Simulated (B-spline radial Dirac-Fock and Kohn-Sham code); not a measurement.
Form factor and incoherent scattering function of Pa⁵⁴⁺

System: the Pa⁵⁴⁺ ion in the configuration [Kr] 4d1.

The computed values come from an atomic code on a B-spline grid: relativistic Hartree-Fock (Dirac-Fock) wave functions, averaged over the configuration. f₀ is the Fourier transform of the spherical electron density, S the Waller-Hartree incoherent function, and s = sin θ/λ.

| s (Å⁻¹) | f₀ | S |
| --- | --- | --- |
| 0 | 37.000 | 0.000 |
| 0.05 | 36.974 | 0.025 |
| 0.06 | 36.963 | 0.036 |
| 0.08 | 36.933 | 0.064 |
| 0.09 | 36.916 | 0.081 |
| 0.12 | 36.850 | 0.144 |
| 0.14 | 36.797 | 0.196 |
| 0.17 | 36.701 | 0.287 |
| 0.21 | 36.545 | 0.435 |
| 0.26 | 36.307 | 0.660 |
| 0.32 | 35.960 | 0.985 |
| 0.39 | 35.474 | 1.432 |
| 0.48 | 34.732 | 2.098 |
| 0.58 | 33.773 | 2.935 |
| 0.71 | 32.355 | 4.123 |
| 0.88 | 30.298 | 5.760 |
| 1.07 | 27.877 | 7.593 |
| 1.31 | 24.868 | 9.805 |
| 1.61 | 21.486 | 12.336 |
| 1.97 | 18.197 | 14.981 |
| 2.41 | 15.184 | 17.625 |
| 2.95 | 12.401 | 20.200 |
| 3.61 | 9.702 | 22.809 |

f₀ starts at the number of electrons, 37, and has fallen to half at s ≈ 1.94 Å⁻¹. The sum of ⟨r²⟩ over the electrons is 1.414 bohr².
